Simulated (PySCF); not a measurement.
A species of formula C4H5FSi has this rotational fingerprint, computed with PBE0-D3(BJ)/def2-SVP geometry optimisation, gas phase (PySCF):

* Rotational constants: A = 4823, B = 2819, C = 1817 MHz
* Dipole components: |μa| = 1.23 D, |μb| = 0.39 D, |μc| = 0.00 D
* Inertial defect: -5.96 u·Å²
* κ: -0.33

Question: Which candidate fits, each taken in the one conformer that was computed?
A. `[CH:1]#[C:2][SiH2:3]/[CH:4]=[CH:5]\[F:6]` with C2–Si3–C4–C5 179°
B. `FC1=CC=C[SiH2]1`
C. `FC1=C[SiH2]C=C1`

Answer: B. It is FC1=CC=C[SiH2]1, an asymmetric top, point group Cs. The candidates at the same level (rigid rotor, commonest isotopes):

```csv
SMILES,A (MHz),B (MHz),C (MHz),μa (D),μb (D),μc (D),Δ (u·Å²),point group,rotor
FC1=C[SiH2]C=C1,6202,2383,1757,0.88,0.60,0.00,-5.93,Cs,asymmetric top
FC1=CC=C[SiH2]1,4823,2819,1817,1.23,0.39,0.00,-5.96,Cs,asymmetric top
C#C[SiH2]/C=C\F,11062,1229,1121,0.20,1.67,0.01,-5.95,–,near-prolate asymmetric top
```

`FC1=C[SiH2]C=C1` has A 29 % too high; `C#C[SiH2]/C=C\F` has A 129 % too high. In the right answer the mirror of this Cs structure is the ab plane, so μc vanishes by symmetry. No structure here is proved a minimum.

Timing: 3 timed runs behind this (PBE0-D3(BJ)/def2-SVP geometry optimisation; inputs of 11 atoms) took 37 to 76 s of wall time each, on one thread of Arm Neoverse N1 or Arm Neoverse V1 (where recorded). Some hosts were shared with other jobs, which can slow a run.
